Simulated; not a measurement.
These are the program with B3LYP-D3(BJ)/def2-SVP values and carry that method's errors. No frequencies were computed at this level.

Input:
```yaml
crystal:
  periodic: [false, false, false]
  atoms:
    - { symbol: C, position_ang: [-1.162803, 2.575652, 0.770046] }
    - { symbol: N, position_ang: [0.126277, 2.051733, 0.405454] }
    - { symbol: C, position_ang: [0.923217, 3.030805, -0.286538] }
    - { symbol: In, position_ang: [0.007003, 0.03992, -0.45097] }
    - { symbol: N, position_ang: [1.721939, -1.171628, 0.172195] }
    - { symbol: C, position_ang: [2.139037, -2.238293, -0.700455] }
    - { symbol: C, position_ang: [2.836547, -0.374755, 0.609848] }
    - { symbol: N, position_ang: [-1.86544, -0.930663, 0.13789] }
    - { symbol: C, position_ang: [-3.037029, -0.668157, -0.656741] }
    - { symbol: C, position_ang: [-1.701606, -2.336147, 0.39653] }
    - { symbol: H, position_ang: [-1.708582, 3.017996, -0.079008] }
    - { symbol: H, position_ang: [-1.758234, 1.770319, 1.202876] }
    - { symbol: H, position_ang: [-1.034424, 3.363845, 1.522931] }
    - { symbol: H, position_ang: [1.844779, 2.562207, -0.638918] }
    - { symbol: H, position_ang: [1.189974, 3.838467, 0.407425] }
    - { symbol: H, position_ang: [0.402912, 3.490254, -1.142172] }
    - { symbol: H, position_ang: [1.25667, -2.747698, -1.09409] }
    - { symbol: H, position_ang: [2.731522, -2.9647, -0.129438] }
    - { symbol: H, position_ang: [2.761343, -1.894113, -1.541856] }
    - { symbol: H, position_ang: [2.457426, 0.472051, 1.184069] }
    - { symbol: H, position_ang: [3.458882, -0.003868, -0.220468] }
    - { symbol: H, position_ang: [3.482908, -0.979782, 1.258523] }
    - { symbol: H, position_ang: [-3.93448, -0.901487, -0.069365] }
    - { symbol: H, position_ang: [-3.081322, -1.269416, -1.578877] }
    - { symbol: H, position_ang: [-3.064079, 0.3916, -0.91994] }
    - { symbol: H, position_ang: [-1.722093, -2.951991, -0.516968] }
    - { symbol: H, position_ang: [-0.753335, -2.488641, 0.914154] }
    - { symbol: H, position_ang: [-2.517009, -2.683512, 1.043863] }
basis:
  gaussian: { orbitals: def2-svp }
hamiltonian:
  xc: b3lyp
  dispersion: d3bj
relax:
  max_steps: 150
```

Output:

```
Functional definition: B3LYP
2840 factors; integrals over basis functions are off by at most 2.9e-4 eV
mean field evaluation 1: about -16124.8738 eV, gradient 1.0e2 eV
mean field evaluation 2: about -16054.9279 eV, gradient 1.9e2 eV
mean field evaluation 4: about -16151.2459 eV, gradient 1.4e1 eV
mean field evaluation 8: about -16151.7056 eV, gradient 8.4e-1 eV
mean field evaluation 16: about -16151.7073 eV, gradient 5.0e-5 eV
mean field -16151.70733025 eV, -593.5642963663 hartree, gradient 5.0e-5 eV, S^2 0.000000; 0 other end points of the search recorded, 0 dependent functions left out
reference -16151.70768116 eV, -593.5643092619 hartree; 48, 48 occupied and 194, 194 virtual orbitals, 2840 factors
relax step   1: F+E_penalty+E_count = -16152.92720448 eV  Δ(F+E_penalty+E_count) = +0.000e0 eV  max|allowed force component| = 1.494e0 eV/Å  Δτ_max = 0.0000 Å  (29 SCF iters, accepted)
these checks for a lower state are left out or cut short: starts, cluster_reference, orbital_swaps, neighbouring_geometries, increment
2840 factors; integrals over basis functions are off by at most 3.1e-4 eV
mean field -16152.17663565 eV, -593.5815430216 hartree, gradient 2.4e-5 eV, S^2 0.000000; 0 other end points of the search recorded, 0 dependent functions left out
reference -16152.17698884 eV, -593.5815560012 hartree; 48, 48 occupied and 194, 194 virtual orbitals, 2840 factors
relax step   2: F+E_penalty+E_count = -16153.37776598 eV  Δ(F+E_penalty+E_count) = -4.506e-1 eV  max|allowed force component| = 4.957e-1 eV/Å  Δτ_max = 0.1563 Å  (36 SCF iters, accepted)
these checks for a lower state are left out or cut short: starts, cluster_reference, orbital_swaps, neighbouring_geometries, increment
2840 factors; integrals over basis functions are off by at most 3.2e-4 eV
mean field evaluation 32: about -16152.1969 eV, gradient 1.8e-5 eV
mean field -16152.19688898 eV, -593.5822873177 hartree, gradient 1.8e-5 eV, S^2 0.000000; 0 other end points of the search recorded, 0 dependent functions left out
reference -16152.19723762 eV, -593.5823001302 hartree; 48, 48 occupied and 194, 194 virtual orbitals, 2840 factors
relax step   3: F+E_penalty+E_count = -16153.42850394 eV  Δ(F+E_penalty+E_count) = -5.074e-2 eV  max|allowed force component| = 7.684e-1 eV/Å  Δτ_max = 0.1531 Å  (31 SCF iters, accepted)
these checks for a lower state are left out or cut short: starts, cluster_reference, orbital_swaps, neighbouring_geometries, increment
2840 factors; integrals over basis functions are off by at most 3.2e-4 eV
mean field -16152.28554194 eV, -593.5855452538 hartree, gradient 2.7e-5 eV, S^2 0.000000; 0 other end points of the search recorded, 0 dependent functions left out
reference -16152.28589069 eV, -593.5855580703 hartree; 48, 48 occupied and 194, 194 virtual orbitals, 2840 factors
relax step   4: F+E_penalty+E_count = -16153.50014914 eV  Δ(F+E_penalty+E_count) = -7.165e-2 eV  max|allowed force component| = 1.377e-1 eV/Å  Δτ_max = 0.1349 Å  (31 SCF iters, accepted)
these checks for a lower state are left out or cut short: starts, cluster_reference, orbital_swaps, neighbouring_geometries, increment
2840 factors; integrals over basis functions are off by at most 3.2e-4 eV
mean field -16152.28707485 eV, -593.5856015875 hartree, gradient 1.9e-5 eV, S^2 0.000000; 0 other end points of the search recorded, 0 dependent functions left out
reference -16152.28742401 eV, -593.5856144187 hartree; 48, 48 occupied and 194, 194 virtual orbitals, 2840 factors
relax step   5: F+E_penalty+E_count = -16153.50154203 eV  Δ(F+E_penalty+E_count) = -1.393e-3 eV  max|allowed force component| = 1.856e-1 eV/Å  Δτ_max = 0.0973 Å  (29 SCF iters, accepted)
these checks for a lower state are left out or cut short: starts, cluster_reference, orbital_swaps, neighbouring_geometries, increment
2840 factors; integrals over basis functions are off by at most 3.3e-4 eV
mean field -16152.29960740 eV, -593.5860621500 hartree, gradient 1.7e-5 eV, S^2 0.000000; 0 other end points of the search recorded, 0 dependent functions left out
reference -16152.29995624 eV, -593.5860749695 hartree; 48, 48 occupied and 194, 194 virtual orbitals, 2840 factors
relax step   6: F+E_penalty+E_count = -16153.51310810 eV  Δ(F+E_penalty+E_count) = -1.157e-2 eV  max|allowed force component| = 7.577e-2 eV/Å  Δτ_max = 0.1226 Å  (30 SCF iters, accepted)
these checks for a lower state are left out or cut short: starts, cluster_reference, orbital_swaps, neighbouring_geometries, increment
2840 factors; integrals over basis functions are off by at most 3.3e-4 eV
mean field -16152.29883054 eV, -593.5860336010 hartree, gradient 1.9e-5 eV, S^2 0.000000; 0 other end points of the search recorded, 0 dependent functions left out
reference -16152.29917878 eV, -593.5860463985 hartree; 48, 48 occupied and 194, 194 virtual orbitals, 2840 factors
relax step   7: F+E_penalty+E_count = -16153.51649888 eV  Δ(F+E_penalty+E_count) = -3.391e-3 eV  max|allowed force component| = 2.464e-2 eV/Å  Δτ_max = 0.0470 Å  (29 SCF iters, accepted)
these checks for a lower state are left out or cut short: starts, cluster_reference, orbital_swaps, neighbouring_geometries, increment
2840 factors; integrals over basis functions are off by at most 3.3e-4 eV
mean field evaluation 64: about -16152.3001 eV, gradient 1.8e-3 eV
mean field -16152.30008960 eV, -593.5860798707 hartree, gradient 1.7e-5 eV, S^2 0.000000; 0 other end points of the search recorded, 0 dependent functions left out
reference -16152.30043785 eV, -593.5860926685 hartree; 48, 48 occupied and 194, 194 virtual orbitals, 2840 factors
relax step   8: F+E_penalty+E_count = -16153.51681428 eV  Δ(F+E_penalty+E_count) = -3.154e-4 eV  max|allowed force component| = 2.433e-2 eV/Å  Δτ_max = 0.0148 Å  (24 SCF iters, accepted)
these checks for a lower state are left out or cut short: starts, cluster_reference, orbital_swaps, neighbouring_geometries, increment
2840 factors; integrals over basis functions are off by at most 3.3e-4 eV
mean field -16152.29991749 eV, -593.5860735458 hartree, gradient 1.7e-5 eV, S^2 0.000000; 0 other end points of the search recorded, 0 dependent functions left out
reference -16152.30026562 eV, -593.5860863392 hartree; 48, 48 occupied and 194, 194 virtual orbitals, 2840 factors
relax step   9: F+E_penalty+E_count = -16153.51709981 eV  Δ(F+E_penalty+E_count) = -2.855e-4 eV  max|allowed force component| = 7.718e-3 eV/Å  Δτ_max = 0.0146 Å  (24 SCF iters, accepted)
these checks for a lower state are left out or cut short: starts, cluster_reference, orbital_swaps, neighbouring_geometries, increment
2840 factors; integrals over basis functions are off by at most 3.2e-4 eV
mean field -16152.30014069 eV, -593.5860817482 hartree, gradient 1.3e-5 eV, S^2 0.000000; 0 other end points of the search recorded, 0 dependent functions left out
reference -16152.30048880 eV, -593.5860945410 hartree; 48, 48 occupied and 194, 194 virtual orbitals, 2840 factors
relax step  10: F+E_penalty+E_count = -16153.51717963 eV  Δ(F+E_penalty+E_count) = -7.983e-5 eV  max|allowed force component| = 4.497e-3 eV/Å  Δτ_max = 0.0120 Å  (24 SCF iters, accepted)
2840 factors; integrals over basis functions are off by at most 3.2e-4 eV
mean field evaluation 96: about -16152.3001 eV, gradient 3.4e-5 eV
mean field -16152.30014069 eV, -593.5860817482 hartree, gradient 1.3e-5 eV, S^2 0.000000; 1 other end points of the search recorded, 0 dependent functions left out
reference -16152.30048880 eV, -593.5860945410 hartree; 48, 48 occupied and 194, 194 virtual orbitals, 2840 factors
Total energy: -16153.51752774 eV, -593.6308198970 hartree
Atom 0 at    -1.327501     2.690094     0.632913 Å, force    -0.000849    -0.002637     0.003174 eV/Å
Atom 1 at    -0.089003     2.027026     0.299023 Å, force    -0.002200    -0.002238    -0.004422 eV/Å
Atom 2 at     0.930415     2.925785    -0.188639 Å, force     0.003093    -0.002702     0.001269 eV/Å
Atom 3 at    -0.000023     0.000581    -0.001298 Å, force    -0.000055    -0.000591     0.001550 eV/Å
Atom 4 at     1.810220    -0.957827     0.097119 Å, force    -0.001369     0.003452    -0.004449 eV/Å
Atom 5 at     2.057268    -2.211723    -0.574927 Å, force    -0.003838    -0.001152     0.001577 eV/Å
Atom 6 at     3.017331    -0.261090     0.474544 Å, force    -0.001270     0.001666     0.003902 eV/Å
Atom 7 at    -1.728793    -1.101898     0.028060 Å, force     0.003372    -0.000315    -0.004497 eV/Å
Atom 8 at    -2.966438    -0.613072    -0.532396 Å, force     0.000764     0.003815     0.001945 eV/Å
Atom 9 at    -1.711716    -2.532631     0.222301 Å, force     0.002464    -0.000119     0.003436 eV/Å
Atom 10 at    -1.803251     3.200128    -0.234733 Å, force     0.000820    -0.000115    -0.000367 eV/Å
Atom 11 at    -2.061902     1.979297     1.043052 Å, force     0.002034     0.002199    -0.001114 eV/Å
Atom 12 at    -1.165795     3.471801     1.405164 Å, force    -0.000745    -0.000258     0.000212 eV/Å
Atom 13 at     1.863526     2.387111    -0.416639 Å, force    -0.002559     0.002345    -0.000175 eV/Å
Atom 14 at     1.176562     3.703300     0.565544 Å, force     0.000841    -0.000150    -0.001087 eV/Å
Atom 15 at     0.629215     3.468905    -1.112251 Å, force    -0.000821    -0.001698     0.001602 eV/Å
Atom 16 at     1.115136    -2.720801    -0.831980 Å, force     0.003187     0.001031    -0.000262 eV/Å
Atom 17 at     2.640001    -2.905420     0.067801 Å, force    -0.000567    -0.000406    -0.000964 eV/Å
Atom 18 at     2.637272    -2.095820    -1.517766 Å, force    -0.001018     0.001358     0.001987 eV/Å
Atom 19 at     2.787477     0.665507     1.023548 Å, force     0.000808    -0.002816    -0.001859 eV/Å
Atom 20 at     3.658369     0.013761    -0.393120 Å, force    -0.000569    -0.000609    -0.000398 eV/Å
Atom 21 at     3.646510    -0.886768     1.142559 Å, force     0.000260     0.001076     0.000263 eV/Å
Atom 22 at    -3.829792    -0.857896     0.122267 Å, force    -0.000158     0.000818    -0.000896 eV/Å
Atom 23 at    -3.196482    -1.048160    -1.530674 Å, force     0.001755     0.000034     0.001910 eV/Å
Atom 24 at    -2.947974     0.481767    -0.650120 Å, force    -0.000626    -0.003268    -0.000644 eV/Å
Atom 25 at    -1.831696    -3.108224    -0.723013 Å, force    -0.000338     0.001030    -0.000190 eV/Å
Atom 26 at    -0.770990    -2.859622     0.692338 Å, force    -0.003130     0.000916    -0.001580 eV/Å
Atom 27 at    -2.537946    -2.854115     0.891323 Å, force     0.000713    -0.000663     0.000077 eV/Å
Dipole moment:     0.002552     0.011052    -0.136552 e Å
```

Cost: about 9 core-minutes (a rough figure).
